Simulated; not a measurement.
Someone proposes this structure and relaxes it. Disilazane (intended: SMILES [SiH3]N[SiH3]), positions of N2 and Si3 exchanged.

```xyz
10

Si     1.5077    -0.2739     0.3571
N     -1.5239     0.3758    -0.1074
Si     0.0693    -0.0987    -0.5924
H      2.5992    -0.4164    -0.6078
H      1.6328     0.9350     1.1659
H      1.4564    -1.4543     1.2292
H      0.0936    -0.6024    -1.4653
H     -2.2067    -0.6704     0.6642
H     -2.2484     0.6283    -1.3529
H     -1.3800     1.5772     0.7094
```
Charge 0, spin multiplicity 1.

### Question
Describe the outcome of relaxing it with PBE/def2-TZVP, restricted as run.

### Answer
After 21 energy evaluations the energy has fallen by 340.5 kcal/mol and it rearranges. Against the start: Newly counted as bonds: N2–H8 (1.47 → 1.03 Å), N2–H9 (1.46 → 1.02 Å), N2–H10 (1.46 → 1.02 Å). The end point (C1): minimum.

Final geometry:
```xyz
10

Si     1.5310    -0.1287     0.3693
N     -1.5567     0.3490    -0.0642
Si     0.0451     0.6807    -1.3260
H      2.7356    -0.8211    -0.2007
H      2.0592     0.9207     1.3098
H      0.8481    -1.1352     1.2786
H     -0.1273    -0.7654    -1.8228
H     -1.4278    -0.4833     0.5218
H     -2.4091     0.2304    -0.6184
H     -1.6983     1.1533     0.5525
```

Another start of this set ends 37.9 kcal/mol lower at this level (the intended structure, SMILES [SiH3]N[SiH3]; Cs). Bonds are judged by distance (1.2 times the sum of covalent radii, 1.32 for bridging hydrogen, 1.5 where pieces are held stiffly; atoms across a flat four-ring of two O, N, S or halogen bridges, and doubly bridged s-block atoms, are not joined).
